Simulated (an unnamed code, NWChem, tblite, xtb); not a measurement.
## A ladder of methods for C3H6ClSi (SMILES [H]/[C]=C/[SiH](C)Cl)

C3H6ClSi: 11 atoms, total charge 0, spin state doublet. As SMILES, `[H]/[C]=C/[SiH](C)Cl`. The shape is that of a PBE0-D4/def2-TZVP optimisation. This is one conformer, not always the lowest.

```xyz
11

C    -0.7449    1.8908   -0.0414
C     0.0052    1.2495    0.8079
Si    0.4267   -0.5494    0.5670
C    -0.2163   -1.2059   -1.0418
Cl    2.4858   -0.7258    0.6177
H    -1.1675    2.8747   -0.1945
H     0.4003    1.7601    1.6947
H    -0.0717   -1.3328    1.7255
H     0.0626   -2.2542   -1.1660
H    -1.3062   -1.1292   -1.0701
H     0.1911   -0.6350   -1.8784
```

Each level gives the dipole moment (D). The values are calculated.

| level | kind | program | value (D) | CPU time |
| --- | --- | --- | --- | --- |
| IPEA1-xTB | semi-empirical | tblite | 2.80 | – |
| GFN2-xTB | semi-empirical | xtb | 2.07 | – |
| GFN1-xTB | semi-empirical | tblite | 1.82 | – |
| GFN0-xTB | semi-empirical | xtb | 1.22 | – |
| UHF/STO-3G | Hartree–Fock | unnamed code | 3.17 | 1.1 s |
| UHF/3-21G | Hartree–Fock | unnamed code | 3.45 | 2 s |
| UHF/def2-SVP | Hartree–Fock | NWChem | 2.18 | – |
| USVWN5/6-31G | LDA | unnamed code | 2.77 | 5 s |
| UB3LYP/6-31G* (spherical functions) | global hybrid | unnamed code | 2.31 | 14 s |
| UB3LYP/6-31G* (Cartesian functions) | global hybrid | unnamed code | 2.31 | 14 s |

The values span 1.22 to 3.45 D. Spin contamination of the reference (⟨S²⟩ at least 0.1 too high) touches UHF/STO-3G, UHF/3-21G, UHF/def2-SVP. Sets without polarisation functions give poor dipoles. CPU times are rough (shared hosts, several kinds of processor): they show what a rung costs within a factor of a few.

Hardware used for the timed runs behind this: one thread of Intel Xeon 6975P-C (Granite Rapids). The machines were shared with other jobs. The unnamed code was a development build.
